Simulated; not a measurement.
Start from `[CH3][Al]([CH3])[OH]` and change one atom or group to get `[CH3][Al]([OH])[CH2]Cl`.

PBE0-D4/def2-TZVP geometries, multiplicity 1. Each molecule was computed in one conformer, which needn't be the lowest.

```json
{"property": "size of the dipole moment (ωB97M-V/def2-TZVPP) / D", "`[CH3][Al]([CH3])[OH]`": "1.28"}
{"property": "HOMO–LUMO gap (B3LYP/def2-TZVPP) / eV", "`[CH3][Al]([CH3])[OH]`": "7.25"}
{"property": "LUMO energy (B3LYP/def2-TZVPP) / eV", "`[CH3][Al]([CH3])[OH]`": "-0.16"}
{"property": "HOMO energy (PBE/def2-TZVPP) / eV", "`[CH3][Al]([CH3])[OH]`": "-6.33"}
{"property": "HOMO energy (PBE0/def2-TZVPP) / eV", "`[CH3][Al]([CH3])[OH]`": "-7.63"}
{"property": "HOMO energy (ωB97M-V/def2-TZVPP) / eV", "`[CH3][Al]([CH3])[OH]`": "-9.86"}
```

Q: Give the same properties after the change, and the shifts. (Estimate.)

A: Computed: 
```csv
property,`[CH3][Al]([OH])[CH2]Cl`,shift
size of the dipole moment (ωB97M-V/def2-TZVPP) / D,1.46,0.18
HOMO–LUMO gap (B3LYP/def2-TZVPP) / eV,6.91,-0.34
LUMO energy (B3LYP/def2-TZVPP) / eV,-0.54,-0.38
HOMO energy (PBE/def2-TZVPP) / eV,-6.36,-0.03
HOMO energy (PBE0/def2-TZVPP) / eV,-7.66,-0.03
HOMO energy (ωB97M-V/def2-TZVPP) / eV,-9.90,-0.04
```

Dipoles are sizes alone; their direction can turn.

B3LYP here is the variant with VWN-RPA as its local correlation; programs differ in this.

Positive LUMOs are unbound, so they and the gaps depend on the basis.

Wall times of runs on species here (11 atoms): PBE0-D4/def2-TZVPP single point (2 runs), 2.2 to 6.5 s each on 2 to 4 threads; PBE0-D4/def2-TZVP vibrational analysis, 4.7 min on 2 threads. The processor was Intel Xeon Platinum 8488C (where recorded). Some hosts were shared with other jobs. The program was a development build.
